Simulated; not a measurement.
The numbers below are computed, except where a source is named.
Task: At LII, configuration [Ar] 3d10 4s2 4p4. Code: a radial shooting solver on a logarithmic mesh with Libxc functionals. Model: Dirac Kohn-Sham, PBE, spin-unpolarised, spherical densities, point nucleus; open shells are shared between the two j in proportion to 2j + 1.

Spin-orbit splittings of the eigenvalues, e(l+1/2) - e(l-1/2), with zeta = 2 splitting/(2l+1) and mean radii in bohr:

shell  occ.  splitting (eV)  zeta (eV)  <r> j=l-1/2  <r> j=l+1/2
2p        6               ?          ?      0.05189      0.06115
3p        6           609.8      406.5       0.1533       0.1691
3d       10           129.9      51.96       0.1462       0.1509
4p        4           204.4      136.3       0.3204       0.3431

Estimate the 2p splitting.

Result: 2607 eV (zeta = 1738 eV).

The calculation behind this took 0.12 s on one thread (processor not recorded).
